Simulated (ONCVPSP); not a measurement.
radon (Rn): ONCV pseudisation with PBE, scalar-relativistic reference atom.

The input file (ONCVPSP 4.0.1):

```
# ATOM AND REFERENCE CONFIGURATION
# atsym  z   nc   nv     iexc    psfile
  Rn 86.00   10    5        4      upf
#
#   n    l    f
    1    0    2.00
    2    0    2.00
    2    1    6.00
    3    0    2.00
    3    1    6.00
    3    2   10.00
    4    0    2.00
    4    1    6.00
    4    2   10.00
    4    3   14.00
    5    0    2.00
    5    1    6.00
    5    2   10.00
    6    0    2.00
    6    1    6.00
#
# PSEUDOPOTENTIAL AND OPTIMIZATION
# lmax
    2
#
#   l,   rc,      ep,       ncon, nbas, qcut
    0    1.15    0.00    3    7   11.20
    1    1.55    0.00    4    7    8.90
    2    1.45    0.00    4    9   10.40
#
# LOCAL POTENTIAL
# lloc, lpopt,  rc(5),   dvloc0
    4    3    1.00    3.00
#
# VANDERBILT-KLEINMAN-BYLANDER PROJECTORs
# l, nproj, debl
    0    2    1.20
    1    2    2.80
    2    1    1.60
#
# MODEL CORE CHARGE
# icmod, fcfact, rcfact
    3    4.00    1.40
#
# LOG DERIVATIVE ANALYSIS
# epsh1, epsh2, depsh
   -9.00    5.00    0.04
#
# OUTPUT GRID
# rlmax, drl
    6.00    0.01
#
# TEST CONFIGURATIONS
# ncnf
    4
# nvcnf
#   n    l    f
    5
    5    0    2.00
    5    1    6.00
    5    2   10.00
    6    0    2.00
    6    1    5.00
#
    5
    5    0    2.00
    5    1    6.00
    5    2   10.00
    6    0    2.00
    6    1    4.00
#
    5
    5    0    2.00
    5    1    6.00
    5    2   10.00
    6    0    2.00
    6    1    3.00
#
    5
    5    0    1.00
    5    1    6.00
    5    2   10.00
    6    0    2.00
    6    1    6.00
#
```

Command:

```bash
oncvpsp.x < Rn.dat > Rn.out
```

The program printed (shortened: citation, most of the input echo, consistency checks and plot data are left out):

```
ONCVPSP  (Optimized Norm-Conservinng Vanderbilt PSeudopotential)
scalar-relativistic version 4.0.1

#   n    l    f        energy (Ha)
    1    0    2.00    -3.6254244E+03
    2    0    2.00    -6.6016427E+02
    2    1    6.00    -5.5952089E+02
    3    0    2.00    -1.6190494E+02
    3    1    6.00    -1.3346022E+02
    3    2   10.00    -1.0627873E+02
    4    0    2.00    -3.8598916E+01
    4    1    6.00    -2.9290214E+01
    4    2   10.00    -1.9084822E+01
    4    3   14.00    -7.9622308E+00
    5    0    2.00    -7.4103511E+00
    5    1    6.00    -4.6958602E+00
    5    2   10.00    -1.7002441E+00
    6    0    2.00    -8.0403286E-01
    6    1    6.00    -2.8353254E-01

Reference configufation results
  iterations    23
  all-electron total energy (Ha)   -2.35565967D+04

Begin loop to  construct optimized pseudo wave functions
and semi-local pseudopoentials for all angular momenta

Calculating optimized projector #   1

 for l=   0

    Fraction of norm inside rc  0.931437
    Optimizing pswf for qcut=  11.19 a_B^-1,  ecut=  62.62 Ha
    Residual kinetic energy error=  3.71D-06 Ha

    Energy error per electron        Cutoff
         Ha          eV             Ha
         0.01000     0.27211       39.31
         0.00100     0.02721       47.48
         0.00010     0.00272       53.89
         0.00001     0.00027       59.41

Calculating optimized projector #   2

 for l=   0

    Fraction of norm inside rc  0.091196
    Optimizing pswf for qcut=  11.19 a_B^-1,  ecut=  62.62 Ha
    Residual kinetic energy error=  3.54D-06 Ha

    Energy error per electron        Cutoff
         Ha          eV             Ha
         0.01000     0.27211       37.37
         0.00100     0.02721       46.78
         0.00010     0.00272       54.01
         0.00001     0.00027       59.77

Calculating optimized projector #   1

 for l=   1

    Fraction of norm inside rc  0.979407
    Optimizing pswf for qcut=   8.89 a_B^-1,  ecut=  39.52 Ha
    Residual kinetic energy error=  1.67D-07 Ha

    Energy error per electron        Cutoff
         Ha          eV             Ha
         0.01000     0.27211       18.90
         0.00100     0.02721       23.50
         0.00010     0.00272       27.27
         0.00001     0.00027       30.38

Calculating optimized projector #   2

 for l=   1

    Fraction of norm inside rc  0.116605
    Optimizing pswf for qcut=   8.89 a_B^-1,  ecut=  39.52 Ha
    Residual kinetic energy error=  6.29D-06 Ha

    Energy error per electron        Cutoff
         Ha          eV             Ha
         0.01000     0.27211       15.63
         0.00100     0.02721       19.69
         0.00010     0.00272       24.01
         0.00001     0.00027       37.94

Calculating optimized projector #   1

 for l=   2

    Fraction of norm inside rc  0.845140
    Optimizing pswf for qcut=  10.39 a_B^-1,  ecut=  53.95 Ha
    Residual kinetic energy error=  1.65D-08 Ha

    Energy error per electron        Cutoff
         Ha          eV             Ha
         0.01000     0.27211       26.82
         0.00100     0.02721       33.34
         0.00010     0.00272       39.16
         0.00001     0.00027       43.94

Construct Vanderbilt / Kleinmman-Bylander projectors

B matrix Hermiticity error, ll=   0
   1   2    2.3990E-03

  Orthonormal projector coefficients  2.0210E+01  1.0123E+00

B matrix Hermiticity error, ll=   1
   1   2    1.0055E-03

  Orthonormal projector coefficients  7.3967E+00  1.7454E+00

Model core correction analysis
  based on d2Exc/dn_idn_j

d2excae - all-electron derivatives

   -3.332426D-02   -2.892395D-02   -1.945024D-02   -3.025510D-03
   -1.825562D-03
   -2.892400D-02   -2.840301D-02   -2.244895D-02   -3.831732D-03
   -1.791989D-03
   -1.945029D-02   -2.244897D-02   -2.273735D-02   -8.426166D-03
   -3.473613D-03
   -3.025482D-03   -3.831634D-03   -8.425966D-03   -2.176988D-02
   -1.604820D-02
   -1.825581D-03   -1.791979D-03   -3.473544D-03   -1.604810D-02
   -1.829942D-02

d2excps - pseudofunction derivatives with no core correction

   -4.524002D-02   -3.844017D-02   -2.444459D-02   -4.763204D-03
   -2.680809D-03
   -3.844053D-02   -3.466212D-02   -2.471452D-02   -5.598927D-03
   -2.591788D-03
   -2.444498D-02   -2.471460D-02   -2.439190D-02   -9.104808D-03
   -3.725659D-03
   -4.763293D-03   -5.598904D-03   -9.104601D-03   -2.206034D-02
   -1.622032D-02
   -2.680892D-03   -2.591819D-03   -3.725589D-03   -1.622023D-02
   -1.838446D-02

rms 2nd derivative error    4.201931E-03

rmatch, rhocmatch    0.6414   45.6504

Teter function model core charge with specified parameters

d2excps - pseudofunction derivatives with core correction

   -3.195020D-02   -2.777211D-02   -1.985576D-02   -3.124275D-03
   -1.673591D-03
   -2.777219D-02   -2.583960D-02   -2.115171D-02   -4.260802D-03
   -1.739468D-03
   -1.985580D-02   -2.115167D-02   -2.265660D-02   -8.635439D-03
   -3.424809D-03
   -3.124248D-03   -4.260712D-03   -8.635236D-03   -2.180035D-02
   -1.607315D-02
   -1.673602D-03   -1.739454D-03   -3.424739D-03   -1.607306D-02
   -1.829376D-02

rms 2nd derivative error    7.835231E-04

Pseudoatom total energy -291.944975

Diagnostic tests using Vanderbilt-Kleinman-Bylander pseudopotentials
  1 or more projectors used as specified by nproj input data

   l    rcore       rmatch      e in        delta e   norm test  slope test

   0   1.1528007   1.1878023  -7.4103511   0.0000778   1.0003738   1.0003726
   0   1.1528007   1.1878023  -0.8040329   0.0000677   1.0001757   1.0001097

   1   1.5547239   1.6019287  -4.6958602   0.0000090   1.0003476   1.0003281
   1   1.5547239   1.6019287  -0.2835325   0.0000116   1.0000643   1.0000459

   2   1.4557121   1.4999107  -1.7002441  -0.0000132   0.9999908   1.0000145

 Testing for bound ghosts
   n   l    E NL Schr. Eq   E Basis Diag.   E Cutoff

   1   0       -7.410273       -7.410281    143.34
   2   0       -0.803965       -0.752372    143.34

   2   1       -4.695851       -4.695846     93.39
   3   1       -0.283521       -0.254071     93.39

   3   2       -1.700257       -1.700225    163.16

 Testing for highly-localized positive-energy ghosts
       l    <radius>/rc     E Basis Diag.   E Cutoff

       0        0.723923       18.028555    143.34  WARNING - GHOST(+)

Test configuration 0

   n   l     f        eae           eps        diff
   1   0  2.0000-3625.42444422
   2   0  2.0000 -660.16427168
   2   1  6.0000 -559.52088508
   3   0  2.0000 -161.90494332
   3   1  6.0000 -133.46022422
   3   2 10.0000 -106.27873438
   4   0  2.0000  -38.59891569
   4   1  6.0000  -29.29021371
   4   2 10.0000  -19.08482182
   4   3 14.0000   -7.96223078
   5   0  2.0000   -7.41035105   -7.41027330    7.78D-05
   5   1  6.0000   -4.69586022   -4.69585122    9.00D-06
   5   2 10.0000   -1.70024414   -1.70025733   -1.32D-05
   6   0  2.0000   -0.80403286   -0.80396521    6.77D-05
   6   1  6.0000   -0.28353254   -0.28352092    1.16D-05

    Total energies and differences
      AE_ref= -2.35565967D+04  AE_tst= -2.35565967D+04  dif=  0.00D+00
      PS_ref= -2.91944975D+02  PS_tst= -2.91944975D+02  dif=  3.98D-13
      PSP excitation error= -3.98D-13

Test configuration 1

   n   l     f        eae           eps        diff
   1   0  2.0000-3625.77382615
   2   0  2.0000 -660.51258391
   2   1  6.0000 -559.86928132
   3   0  2.0000 -162.25275185
   3   1  6.0000 -133.80803625
   3   2 10.0000 -106.62653900
   4   0  2.0000  -38.94632687
   4   1  6.0000  -29.63757435
   4   2 10.0000  -19.43212172
   4   3 14.0000   -8.30946860
   5   0  2.0000   -7.75640872   -7.75656024   -1.52D-04
   5   1  6.0000   -5.04159085   -5.04182841   -2.38D-04
   5   2 10.0000   -2.04456845   -2.04454010    2.84D-05
   6   0  2.0000   -1.13121637   -1.13114750    6.89D-05
   6   1  5.0000   -0.58599581   -0.58599303    2.78D-06

    Total energies and differences
      AE_ref= -2.35565967D+04  AE_tst= -2.35561649D+04  dif=  4.32D-01
      PS_ref= -2.91944975D+02  PS_tst= -2.91512947D+02  dif=  4.32D-01
      PSP excitation error= -2.12D-04

Test configuration 2

   n   l     f        eae           eps        diff
   1   0  2.0000-3626.16668267
   2   0  2.0000 -660.90352212
   2   1  6.0000 -560.26036367
   3   0  2.0000 -162.64276294
   3   1  6.0000 -134.19805140
   3   2 10.0000 -107.01654816
   4   0  2.0000  -39.33557712
   4   1  6.0000  -30.02672490
   4   2 10.0000  -19.82115711
   4   3 14.0000   -8.69838915
   5   0  2.0000   -8.14309396   -8.14365008   -5.56D-04
   5   1  6.0000   -5.42759956   -5.42827823   -6.79D-04
   5   2 10.0000   -2.42797665   -2.42788574    9.09D-05
   6   0  2.0000   -1.48960556   -1.48955459    5.10D-05
   6   1  4.0000   -0.91707362   -0.91710713   -3.35D-05

    Total energies and differences
      AE_ref= -2.35565967D+04  AE_tst= -2.35554159D+04  dif=  1.18D+00
      PS_ref= -2.91944975D+02  PS_tst= -2.90763492D+02  dif=  1.18D+00
      PSP excitation error= -6.15D-04

Test configuration 3

   n   l     f        eae           eps        diff
   1   0  2.0000-3626.59645263
   2   0  2.0000 -661.33044088
   2   1  6.0000 -560.68749167
   3   0  2.0000 -163.06827758
   3   1  6.0000 -134.62357030
   3   2 10.0000 -107.44206485
   4   0  2.0000  -39.75991557
   4   1  6.0000  -30.45090726
   4   2 10.0000  -20.24516293
   4   3 14.0000   -9.12222119
   5   0  2.0000   -8.56349698   -8.56466164   -1.16D-03
   5   1  6.0000   -5.84691389   -5.84826051   -1.35D-03
   5   2 10.0000   -2.84335910   -2.84319640    1.63D-04
   6   0  2.0000   -1.87243491   -1.87243636   -1.45D-06
   6   1  3.0000   -1.27080936   -1.27092539   -1.16D-04

    Total energies and differences
      AE_ref= -2.35565967D+04  AE_tst= -2.35543242D+04  dif=  2.27D+00
      PS_ref= -2.91944975D+02  PS_tst= -2.89671184D+02  dif=  2.27D+00
      PSP excitation error= -1.26D-03

Test configuration 4

   n   l     f        eae           eps        diff
   1   0  2.0000-3626.26072901
   2   0  2.0000 -660.96767032
   2   1  6.0000 -560.32498262
   3   0  2.0000 -162.69558353
   3   1  6.0000 -134.25067253
   3   2 10.0000 -107.06933214
   4   0  2.0000  -39.37702256
   4   1  6.0000  -30.06577290
   4   2 10.0000  -19.85711839
   4   3 14.0000   -8.73015419
   5   0  1.0000   -8.08659640   -8.08846203   -1.87D-03
   5   1  6.0000   -5.33714979   -5.34530101   -8.15D-03
   5   2 10.0000   -2.27962849   -2.27724388    2.38D-03
   6   0  2.0000   -1.21818347   -1.21775592    4.28D-04
   6   1  6.0000   -0.63513586   -0.63540943   -2.74D-04

    Total energies and differences
      AE_ref= -2.35565967D+04  AE_tst= -2.35488603D+04  dif=  7.74D+00
      PS_ref= -2.91944975D+02  PS_tst= -2.84200839D+02  dif=  7.74D+00
      PSP excitation error= -7.68D-03
```

The run took about 4.3 s on one core of a shared server CPU.
